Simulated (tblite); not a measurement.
Computed values, GFN2-xTB/tblite, gas phase, harmonic and unscaled. Errors from tens to a few hundred cm⁻¹ against measured bands are possible. Modes of hydrogen on phosphorus and silicon can be 10 to 20 % off. One conformer each. Open shells enter through the occupations alone, without spin polarisation, and single modes of such species can be off by tens of per cent. Thermal functions are those of the rigid rotor and harmonic oscillator, without mixing of conformers.

Question: Order these by their zero-point energy, highest first (kJ/mol).
A. `C[C@H](Cl)/C(=C/O[SiH3])O[SiH3]`
B. `P[Si@@H]1CCCN[SiH2]C1`
C. `C#C[C@@]12[CH][C@H]3[C@@H]1[C@@H]2C3(F)F` [radical]
D. `FC(F)(Cl)[C@@H]1CCO1`
E. `O=CO[C@@]1(F)C[C@H](O[SiH3])O1`

Answer: B (444.1), A (356.2), E (285.6), C (258.8), D (228.7).

```csv
SMILES,atoms,mass (u),symmetry number,modes under 300 cm⁻¹,ZPE (kJ/mol),S translation (J/(mol K)),S rotation,S vibration,S spin,S,Cp
P[Si@@H]1CCCN[SiH2]C1,22,163.04,1,9,444.1,172.4,126.9,151.3,0.0,450.6,197.1
C[C@H](Cl)/C(=C/O[SiH3])O[SiH3],20,182.00,1,12,356.2,173.8,129.2,168.5,0.0,471.4,204.2
O=CO[C@@]1(F)C[C@H](O[SiH3])O1,17,166.01,1,7,285.6,172.6,125.3,133.1,0.0,431.0,170.4
C#C[C@@]12[CH][C@H]3[C@@H]1[C@@H]2C3(F)F,15,139.04,1,4,258.8,170.4,121.7,83.6,5.8,381.4,148.4
FC(F)(Cl)[C@@H]1CCO1,13,142.00,1,4,228.7,170.7,119.6,80.9,0.0,371.2,122.3
```

Entropies and Cp are for 298.15 K and 1 bar.

Time and hardware: 5 timed runs behind this (GFN2-xTB harmonic vibrations; inputs of 13 to 22 atoms) took 0.4 to 4.5 s of wall time each (median 0.73 s), on one thread of various Arm Neoverse and Intel Xeon processors. The hosts were shared with other jobs, which can slow a run.
